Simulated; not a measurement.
Reactions of C2H2BBrS (`S=C=CBBr`).

Gas-phase electronic energies from the program, PBE0-D4/def2-TZVP geometries. CCSD(T)/CBS adds triple-zeta CCSD(T) − MP2 to the extrapolated MP2 energy (def2 sets, frozen cores). This one scheme is used for every species, atoms too. Functionals use def2-TZVPP. No spin–orbit coupling; open shells (•) take unrestricted orbitals. Spin–orbit coupling would lower the free atoms: a little for B, C, S; clearly for Br. For Br outer-core shells are correlated without core-valence functions, so the limit isn't a true one: a few kJ/mol of doubt a bond, and 10 to 20 or more in all where bonds break to atoms. Scalar relativity is left out up to krypton. Each species was taken in one conformer, which may not be the lowest.

| reaction | PBE-D4 (kJ/mol) | CCSD(T)/CBS(def2) (kJ/mol) |
| --- | --- | --- |
| `S=C=CBBr` + CH₃NH₂ → `CNBBr` + `C=C=S` | -77 | -84 |
| `S=C=CBBr` + HBr → `BrBBr` + `C=C=S` | -6 | -13 |
| `S=C=CBBr` + HCl → `ClBBr` + `C=C=S` | -16 | -20 |
| `S=C=CBBr` → B• + Br• + 2 C• + 2 H• + S• | 2931 | 2777 |
| `S=C=CBBr` + NH₃ → `NBBr` + `C=C=S` | -64 | -70 |
| `S=C=CBBr` + CH₃OH → `COBBr` + `C=C=S` | -70 | -79 |
| `S=C=CBBr` + H–F → `FC=C=S` + `BBr` | 199 | 201 |
| `S=C=CBBr` + H–F → `FBBr` + `C=C=S` | -65 | -70 |
| `S=C=CBBr` + H₂ → `C=C=S` + `BBr` | 63 | 49 |

Largest T1 diagnostic: 0.017, for `C=C=S`.

Wall-clock times of runs on species here (2 to 9 atoms): PBE-D4/def2-TZVPP single point (17 runs), 0.1 to 2.6 s each; PBE0-D4/def2-TZVP vibrational analysis (17 runs), 0.15 s to 1.7 min each. They ran on 2 to 4 threads of various AMD EPYC and Arm Neoverse processors (where recorded). Some hosts were shared with other jobs. The program was a development build.
